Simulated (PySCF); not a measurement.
**Electric field gradients and quadrupole coupling constants**

Species: Cu(CO)(OH), CHCuO2 (singlet state).
Bonds: Cu1–C2, Cu1–O4, C2–O3. Hydrogens: H5 on O4.

Field gradients from the PBE0/pcSseg-1 (pcSseg-2 on Cu) density (PySCF, non-relativistic), principal values in atomic units, ordered |Vxx| ≤ |Vyy| ≤ |Vzz|:

| atom | Vxx | Vyy | Vzz |
| --- | --- | --- | --- |
| Cu1 | 0.3435 | 0.6997 | -1.0431 |
| O3 | 0.1863 | 0.2837 | -0.4700 |
| O4 | -0.3604 | -1.1084 | 1.4689 |

Question: Find the asymmetry η = (Vxx − Vyy)/Vzz and the couplings χ = eQV/h (234.96 MHz × Q in barn × V in au), with Q(63Cu) = −0.22 b, Q(17O) = −0.0256 b.

Answer: 
```
atom                environment  nucleus     η  χzz (MHz)  χxx (MHz)  χyy (MHz)
 Cu1   copper bonded to C and O     63Cu  0.34      53.92     -17.75     -36.17
  O3         oxygen bonded to C      17O  0.21      2.827     -1.121     -1.706
  O4  oxygen bonded to Cu and H      17O  0.51      -8.84       2.17       6.67
```

The tensor is traceless: Vxx + Vyy + Vzz = 0.

Question: What is Vzz at Cu1 in SI units (1 au = 9.71736 × 10²¹ V/m²)?

Answer: -1.0431 au = -10.136 × 10²¹ V/m².

Question: And the gradient at the other heavy atoms, for which no coupling is worked out here?

Answer: 
| atom | environment | Vzz (au) | η |
| --- | --- | --- | --- |
| C2 | carbon bonded to Cu and O | -0.821 | 0.04 |

Isolated species at its PBE0-D3(BJ)/def2-SVP geometry, gas phase. The basis is small and wasn't made for field gradients, so the couplings can be 20 % off. Field gradients at transition-metal nuclei can change strongly with the functional.

The PBE0/pcSseg-1 Cu:pcSseg-2 NMR shielding run behind this (5 atoms in its input) took 20 s of wall time on one thread (processor not recorded).
